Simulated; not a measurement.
A set of 12 reactions (isomerisation), with CCSD(T)/CBS values in kJ/mol:

| reaction | ΔE |
| --- | --- |
| `NCO[SiH2][AlH2]` → `[NH2][AlH][O]C[SiH3]` | -181.4 |
| `BO[SiH2][SiH2]O` → `[SiH3]OBO[SiH3]` | -159.3 |
| `COC(C)N` → `CN(C)CO` | 23.1 |
| `Br[SiH]1NCO1` → `N=C(Br)[SiH2]O` | 145.9 |
| `[NH2][AlH][O]CF` → `C[NH][Al]([OH])[F]` | -239.7 |
| `CO[SiH2]CCl` → `CC(O)([SiH3])Cl` | 102.5 |
| `C=[CH][Al]([CH3])[OH]` → `C1C[O][AlH][CH2]1` | 50.4 |
| `[NH2][AlH][O]CF` → `N[CH](F)[AlH][OH]` | 112.4 |
| `COC(C)N` → `CC(C)(N)O` | -46.1 |
| `CCCCCCS` → `CC(C)C(C)(C)S` | -15.8 |
| `NCO[SiH2][AlH2]` → `[NH2][Al]([OH])[CH2][SiH3]` | -316.5 |
| `CCCCC(=O)CCCC` → `CC(C)CC(=O)CC(C)C` | -10.4 |

Program: an electronic-structure code. Geometries: PBE0-D4/def2-TZVP. ΔE: electronic, gas phase. CBS: MP2 limit from def2 TZ/QZ plus the TZ coupled-cluster correction, frozen cores. DFT in def2-TZVPP. For Br outer-core shells are correlated without core-valence functions, which leaves a few kJ/mol of doubt a bond. Scalar relativity is left out up to krypton. One conformer a species, not always the lowest.

Question: Give the mean, mean absolute and largest difference (level minus CCSD(T)/CBS, kJ/mol) for: r2SCAN-D4, PBE0-D4, ωB97X-V, ωB97M-V, B2PLYP, PBE, r2SCAN, PBE0, HF/def2-TZVPP, SCS-MP2/def2-TZVPP, CCSD/def2-TZVPP, CCSD(T)/def2-TZVPP, HF/CBS(def2), MP2/CBS(def2). (Best estimate.)

Answer: The calculation gave: 
```tsv
level	mean	mean absolute	largest
r2SCAN-D4	1.4	4.5	13.1
PBE0-D4	4.8	10.8	22.9
ωB97X-V	4.6	8.3	-21.6
ωB97M-V	1.1	4.2	14.7
B2PLYP	2.8	5.6	12.2
PBE	6.0	15.2	30.4
r2SCAN	1.8	4.9	13.1
PBE0	6.6	11.8	23.8
HF/def2-TZVPP	13.9	17.4	33.0
SCS-MP2/def2-TZVPP	-0.8	3.4	-9.5
CCSD/def2-TZVPP	2.4	3.9	7.5
CCSD(T)/def2-TZVPP	0.6	3.1	6.8
HF/CBS(def2)	13.7	17.5	33.6
MP2/CBS(def2)	-5.2	7.0	-22.0
```

The largest T1 diagnostic in the set is 0.013, for `BO[SiH2][SiH2]O` (customary mark 0.02).

CCSD(T)/CBS is a level of theory with its own doubt, and the functionals carry their triple-zeta basis error, so these figures describe this set and don't rank the functionals.

Wall-clock times of runs on species here (9 to 28 atoms): PBE0-D4/def2-TZVPP single point (21 runs), 1.2 to 13 s each on 2 to 4 threads, plus one NVIDIA H100 GPU for 4 of the runs; CCSD(T)/def2-TZVPP single point (21 runs), 21 s to 5.8 min each on 2 to 4 threads, plus one NVIDIA H100 GPU for 4 of the runs. They ran on various AMD EPYC, Arm Neoverse and Intel Xeon processors. The hosts and some GPUs were shared with other jobs. The program was a development build.
